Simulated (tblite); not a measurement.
Run record: tight-binding relaxation, `B1c2ccccc2Bc2cnccc21`.

Computed with GFN2-xTB geometry optimisation, gas phase (tblite 0.8.0). Start geometry: from a force field or distance geometry. A driver script takes a list of jobs; this job's settings line and coordinates (Å) are shown.

Input:
```
{"job": {"kind": "relax", "xc": "GFN2-xTB", "basis": "xTB"}, "charge": 0, "multiplicity": 1}
B      0.315800    -1.139000     0.884900
C     -1.101600    -0.649700     0.340600
C     -2.248800    -1.350700     0.726800
C     -3.507500    -0.921500     0.246500
C     -3.606000     0.179500    -0.579700
C     -2.460000     0.878900    -0.968300
C     -1.195400     0.472500    -0.505700
B      0.100900     1.270500    -0.932000
C      1.501100     0.778600    -0.398400
C      2.659700     1.463500    -0.759900
N      3.869000     1.045000    -0.302900
C      3.987200    -0.033600     0.520600
C      2.851000    -0.742300     0.920500
C      1.601000    -0.339800     0.448200
H      0.387700    -2.067100     1.600700
H     -2.204000    -2.209300     1.388100
H     -4.399000    -1.463400     0.548700
H     -4.575400     0.495700    -0.947400
H     -2.551000     1.741400    -1.613600
H      0.018500     2.207300    -1.642800
H      2.615300     2.335100    -1.411500
H      4.967800    -0.331600     0.869400
H      2.969100    -1.593000     1.577300
```

Output:
```
step      E/eV     max force
  0    -910.96625    2.283
  1    -911.11536    0.954
  2    -911.16049    0.809
  3    -911.22010    0.264
  4    -911.22568    0.168
  5    -911.22925    0.107
  6    -911.23045    0.082
  7    -911.23147    0.070
  8    -911.23202    0.063
  9    -911.23254    0.049
... (6 lines left out)
 16    -911.23347    0.021
 17    -911.23355    0.019
 18    -911.23362    0.018
 19    -911.23367    0.017
 20    -911.23370    0.015
 21    -911.23374    0.022
 22    -911.23377    0.022
 23    -911.23380    0.014
 24    -911.23382    0.010
 25    -911.23382    0.008
```

«max force» is the largest atomic force in eV/Å.

**Question.** From which step on does the largest force stay under 0.1 eV/Å, and how much energy is left to gain from there?

**Answer.** From step 6 (0.082 eV/Å), 3.4 meV above the end.

Summary of the converged run: energy lowered by 6.2 kcal/mol over 25 steps; largest atomic force 0.008 eV/Å at the end.

**Question.** Where do the atoms end?

**Answer.** 0.039 Å rms from the input after alignment:
```
atom  x, y, z in Å
B1     0.2880   -1.1331    0.8861
C2    -1.0890   -0.6580    0.3582
C3    -2.2620   -1.3286    0.7122
C4    -3.5018   -0.9189    0.2504
C5    -3.5919    0.1821   -0.5848
C6    -2.4416    0.8625   -0.9503
C7    -1.1813    0.4691   -0.4969
B8     0.0965    1.2450   -0.9167
C9     1.4755    0.7692   -0.3884
C10    2.6668    1.4166   -0.7253
N11    3.8691    1.0561   -0.3057
C12    3.9510    0.0049    0.4921
C13    2.8445   -0.7258    0.9014
C14    1.5717   -0.3557    0.4656
H15    0.3698   -2.0655    1.5922
H16   -2.1977   -2.1895    1.3634
H17   -4.3943   -1.4556    0.5398
H18   -4.5557    0.5086   -0.9496
H19   -2.5198    1.7206   -1.6038
H20    0.0236    2.1776   -1.6229
H21    2.6526    2.2828   -1.3763
H22    4.9504   -0.2603    0.8150
H23    2.9710   -1.5771    1.5545
```

Time: 0.29 s wall. Hardware: one thread, Arm Neoverse V1 (aarch64), no GPU, shared host with 32 logical CPUs at a one-minute load of 40.
Labels such as C1 count atoms from 1, the log's own numbers from 0.
